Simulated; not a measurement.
Species: V+. Configuration: [Ar] 3d4 (the NIST ground configuration). Method: non-relativistic Kohn-Sham, PW91, spin-polarised, spherical densities, point nucleus; open shells are filled with parallel spins first; computed with a radial shooting solver on a logarithmic mesh with Libxc functionals.

Normalised radial functions P(r) = r R(r), r in bohr:

r	3s up	3p up
0.007726	0.1524	0.0072
0.008781	0.1689	0.0092
0.009981	0.1864	0.0118
0.01134	0.2049	0.0150
0.01289	0.2241	0.0190
0.01454	0.2425	0.0237
0.01652	0.2621	0.0300
0.01878	0.2811	0.0377
0.02134	0.2987	0.0473
0.02426	0.3139	0.0591
0.02757	0.3256	0.0735
0.03108	0.3322	0.0898
0.03533	0.3329	0.1106
0.04015	0.3254	0.1353
0.04563	0.3077	0.1642
0.05186	0.2781	0.1977
0.05848	0.2380	0.2333
0.06646	0.1808	0.2754
0.07554	0.1082	0.3212
0.08585	0.0207	0.3693
0.09758	-0.0798	0.4177
0.1109	-0.1894	0.4636
0.125	-0.2952	0.5008
0.1421	-0.4037	0.5301
0.1615	-0.4978	0.5431
0.1836	-0.5659	0.5340
0.2086	-0.5960	0.4969
0.2371	-0.5771	0.4271
0.2674	-0.5078	0.3291
0.3039	-0.3757	0.1899
0.3454	-0.1869	0.0181
0.3925	0.0474	-0.1783
0.4461	0.3086	-0.3874
0.503	0.5557	-0.5810
0.5717	0.7956	-0.7687
0.6498	0.9848	-0.9197
0.7385	1.1016	-1.0189
0.8394	1.1352	-1.0573
0.954	1.0877	-1.0341
1.076	0.9822	-0.9625
1.222	0.8259	-0.8458
1.389	0.6497	-0.7039
1.579	0.4772	-0.5541
1.795	0.3259	-0.4114
2.04	0.2058	-0.2868
2.3	0.1238	-0.1922
2.614	0.0657	-0.1165
2.971	0.0314	-0.0649
3.377	0.0133	-0.0329
3.838	0.0050	-0.0150
4.362	0.0016	-0.0061
4.918	0.0005	-0.0023
5.589	0.0001	-0.0007
6.353	0.0000	-0.0002

3s up: eigenvalue -72.908 eV, 2 radial nodes at r = 0.0883, 0.383 bohr, <r> = 0.964 bohr, 90 % of the charge inside 1.45 bohr. 3p up: eigenvalue -47.881 eV, 1 radial node at r = 0.350 bohr, <r> = 1.03 bohr, 90 % of the charge inside 1.60 bohr.

Cost: the calculation behind this took 0.14 s (wall time) on one thread (processor not recorded).
